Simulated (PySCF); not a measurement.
**The 14-electron isoelectronic series, spin-free X2C**

All values are computed (PySCF 2.14, energy differences of UHF-based or UKS calculations, no spin-orbit coupling). Each ion has its own even-tempered basis scaled to its charge (17s12p4d4f for the first); frozen: 1s2. Ionisation energies in eV.

```json
{"ion": "Rn(72+)", "configuration": "[Ne] 3s2 3p2 (3P)", "UHF": "9109.4", "LDA": "9109.8", "PBE": "9111.6", "PBE0": "9111.4", "r2SCAN": "9112.4", "MP2 (outer shells)": "9110.3", "CCSD (outer shells)": "9110.3", "NIST (with spin-orbit, Breit and QED)": "9610 ± 70 (t)"}
{"ion": "Fr(73+)", "configuration": "[Ne] 3s2 3p2 (3P)", "UHF": "9364.5", "LDA": "9364.8", "PBE": "9366.7", "PBE0": "9366.5", "r2SCAN": "9367.5", "MP2 (outer shells)": "9365.2", "CCSD (outer shells)": "9365.2", "NIST (with spin-orbit, Breit and QED)": "9890 ± 90 (t)"}
{"ion": "Ra(74+)", "configuration": "[Ne] 3s2 3p2 (3P)", "UHF": "9623.6", "LDA": "9623.9", "PBE": "9625.9", "PBE0": "9625.7", "r2SCAN": "9626.7", "MP2 (outer shells)": "9624.5", "CCSD (outer shells)": "9624.5", "NIST (with spin-orbit, Breit and QED)": "10190 ± 90 (t)"}
{"ion": "Ac(75+)", "configuration": "[Ne] 3s2 3p2 (3P)", "UHF": "9886.8", "LDA": "9887.0", "PBE": "9889.0", "PBE0": "9888.8", "r2SCAN": "9889.9", "MP2 (outer shells)": "9887.7", "CCSD (outer shells)": "9887.7", "NIST (with spin-orbit, Breit and QED)": "10480 ± 100 (t)"}
{"ion": "Th(76+)", "configuration": "[Ne] 3s2 3p2 (3P)", "UHF": "10154.2", "LDA": "10154.3", "PBE": "10156.4", "PBE0": "10156.2", "r2SCAN": "10157.3", "MP2 (outer shells)": "10155.0", "CCSD (outer shells)": "10155.0", "NIST (with spin-orbit, Breit and QED)": "10790 ± 110 (t)"}
{"ion": "Pa(77+)", "configuration": "[Ne] 3s2 3p2 (3P)", "UHF": "10425.8", "LDA": "10425.9", "PBE": "10428.0", "PBE0": "10427.8", "r2SCAN": "10428.9", "MP2 (outer shells)": "10426.6", "CCSD (outer shells)": "10426.6", "NIST (with spin-orbit, Breit and QED)": "11100 ± 120 (t)"}
{"ion": "U(78+)", "configuration": "[Ne] 3s2 3p2 (3P)", "UHF": "10701.5", "LDA": "10701.5", "PBE": "10703.7", "PBE0": "10703.5", "r2SCAN": "10704.6", "MP2 (outer shells)": "10702.4", "CCSD (outer shells)": "10702.4", "NIST (with spin-orbit, Breit and QED)": "11410 ± 120 (t)"}
{"ion": "Np(79+)", "configuration": "[Ne] 3s2 3p2 (3P)", "UHF": "10981.4", "LDA": "10981.4", "PBE": "10983.6", "PBE0": "10983.4", "r2SCAN": "10984.6", "MP2 (outer shells)": "10982.2", "CCSD (outer shells)": "10982.2", "NIST (with spin-orbit, Breit and QED)": "11730 ± 140 (t)"}
{"ion": "Pu(80+)", "configuration": "[Ne] 3s2 3p2 (3P)", "UHF": "11265.7", "LDA": "11265.7", "PBE": "11268.0", "PBE0": "11267.7", "r2SCAN": "11269.0", "MP2 (outer shells)": "11266.6", "CCSD (outer shells)": "11266.6", "NIST (with spin-orbit, Breit and QED)": "12060 ± 150 (t)"}
{"ion": "Am(81+)", "configuration": "[Ne] 3s2 3p2 (3P)", "UHF": "11554.3", "LDA": "11554.2", "PBE": "11556.5", "PBE0": "11556.3", "r2SCAN": "11557.6", "MP2 (outer shells)": "11555.2", "CCSD (outer shells)": "11555.2", "NIST (with spin-orbit, Breit and QED)": "12400 ± 160 (t)"}
```

Each ion has its own basis, so a series isn't perfectly smooth.

NIST values marked (s) are semi-empirical, (t) theoretical. Open shells are high-spin determinants of the terms that Hund's rules give.

Spin-orbit coupling of the open shells is absent from the calculated values and included in NIST's; it grows fast with Z.
